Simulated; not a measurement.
Values are calculated unless marked as measured or tabulated.
All-electron atom: Pa52+ in [Kr] 4d3.

Level of theory: Dirac Kohn-Sham, LB94 model potential, spin-unpolarised, spherical densities, finite nucleus; open shells fill j = l - 1/2 first; Fermi nuclear charge, rms radius 5.6995 fm (a radial shooting solver on a logarithmic mesh with Libxc functionals).

Energy parts (hartree):
part                   energy
kinetic            31242.8434
electron-nucleus  -61137.1509
Hartree             4958.3797
(The LB94 potential has no energy functional, so no total or exchange-correlation energy is given.)

Orbitals (lengths in bohr, moments of r in powers of bohr; <r^-3> diverges for s and p1/2):
| orbital | occ. | eigenvalue (hartree) | <r^2> | <r^-3> | <1/r> |
|---|---|---|---|---|---|
| 1s1/2 | 2 | -4252.775 | 0.0002696 | - | 120.2 |
| 2s1/2 | 2 | -873.9983 | 0.003969 | - | 30.36 |
| 2p1/2 | 2 | -847.5372 | 0.002735 | - | 30.38 |
| 2p3/2 | 4 | -713.2348 | 0.003895 | 34190 | 22.56 |
| 3s1/2 | 2 | -292.5062 | 0.02514 | - | 11.19 |
| 3p1/2 | 2 | -280.4811 | 0.02253 | - | 11.11 |
| 3p3/2 | 4 | -248.8541 | 0.02823 | 8696 | 9.058 |
| 3d3/2 | 4 | -229.7569 | 0.02110 | 1548 | 8.944 |
| 3d5/2 | 6 | -223.2349 | 0.02261 | 1200 | 8.525 |
| 4s1/2 | 2 | -135.7738 | 0.1011 | - | 5.277 |
| 4p1/2 | 2 | -130.4378 | 0.09848 | - | 5.210 |
| 4p3/2 | 4 | -120.1133 | 0.1164 | 2930 | 4.487 |
| 4d3/2 | 3 | -111.8146 | 0.1080 | 522.3 | 4.380 |
| 4d5/2 | 0 | -109.6822 | 0.1129 | 398.4 | 4.232 |

The highest occupied level is 4d3/2 at -3042.6 eV. For comparison, the ionisation energy in NIST's Atomic Spectra Database is 3040 eV (theoretical). In exact Kohn-Sham theory the highest level is minus the ionisation energy, but local and semilocal functionals leave it too shallow, through self-interaction and a potential that decays too fast; potentials with the right tail come closer.

Beside tabulated values, note that spin-unpolarised runs miss the spin-polarisation part of the exchange energy of open shells.

Time and hardware: the calculation behind this needed 0.1 s (wall time) on one thread (processor not recorded).
